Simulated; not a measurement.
Results of a calculation; reference values are marked as such.
Question: Coulomb parameter of the 4d shell of the niobium ion Nb2+ in the model configuration [Kr] 4d2 5s1, as a second difference U = [E(n + 0.5) + E(n - 0.5) - 2 E(n)] / (0.5)^2 with all orbitals relaxed. "Bare": the charge of the atom changes with n. "Screened": the 5s shell takes up the change at fixed total charge, which measures U(4d,4d) + U(5s,5s) - 2 U(4d,5s). Level of theory: scalar-relativistic Kohn-Sham, SCAN, spin-unpolarised, spherical densities, finite nucleus; meta-GGA in the generalised Kohn-Sham scheme; Fermi nuclear charge, rms radius 4.324 fm (a radial shooting solver on a logarithmic mesh with Libxc functionals). Estimate both.

Answer: U(bare) = 11.119 eV, U(screened by 5s) = 0.892 eV, against the Slater integral F0(4d,4d) = 13.881 eV with frozen orbitals.

Cost: 5 timed runs behind this took 0.15 to 0.56 s of wall time each (median 0.16 s), on one thread (processor not recorded).
